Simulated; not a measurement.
Task: The curium ion Cm4+, 92 electrons, occupied as [Rn] 5f6. Calculated with a radial shooting solver on a logarithmic mesh with Libxc functionals: Dirac Kohn-Sham, SOGGA, spin-unpolarised, spherical densities, point nucleus; open shells are shared between the two j in proportion to 2j + 1. Some entries of the table are withheld. Estimate them.

orbital,occ.,eigenvalue (eV),<1/r> (bohr^-1),<r> (bohr)
1s1/2,2,-128642.7,133.3,0.01278
2s1/2,2,-24455.83,34.00,0.05283
2p1/2,2,-23606.97,33.85,0.04254
2p3/2,4,-18864.83,23.94,0.05334
3s1/2,2,-6290.096,12.29,0.1379
3p1/2,2,-5905.871,12.17,0.1292
3p3/2,4,-4800.874,9.544,0.1486
3d3/2,4,-4205.999,9.449,0.1278
3d5/2,6,-3987.613,8.945,0.1334
4s1/2,2,-1674.945,5.271,0.2985
4p1/2,2,(1),5.152,0.2961
4p3/2,4,(2),4.250,0.3338
4d3/2,4,-931.4254,4.075,0.3287
4d5/2,6,-878.1509,3.897,0.3398
4f5/2,6,-516.9959,3.647,0.3250
4f7/2,8,-502.6089,3.580,0.3303
5s1/2,2,-413.2194,2.371,0.6132
5p1/2,2,-343.1438,2.257,0.6346
5p3/2,4,-269.5485,1.917,0.7140
5d3/2,4,-167.4518,1.700,(3)
5d5/2,6,-156.4253,1.632,(4)
6s1/2,2,-94.4347,1.016,1.324
6p1/2,2,-73.0459,0.9126,1.455
6p3/2,4,-59.9184,0.7779,1.661
5f5/2,2.57143,-46.6017,1.155,(5)
5f7/2,3.42857,-45.0702,1.128,(6)
6d3/2,0,-34.8081,0.5875,2.158
6d5/2,0,-33.5309,0.5660,2.233
7s1/2,0,-32.1268,0.4491,2.865

Result: 
(1) 4p1/2 eigenvalue (eV): -1500.047
(2) 4p3/2 eigenvalue (eV): -1205.645
(3) 5d3/2 <r> (bohr): 0.7874
(4) 5d5/2 <r> (bohr): 0.8145
(5) 5f5/2 <r> (bohr): 1.137
(6) 5f7/2 <r> (bohr): 1.162

The run behind this took 0.26 s of wall time on one thread (processor not recorded).
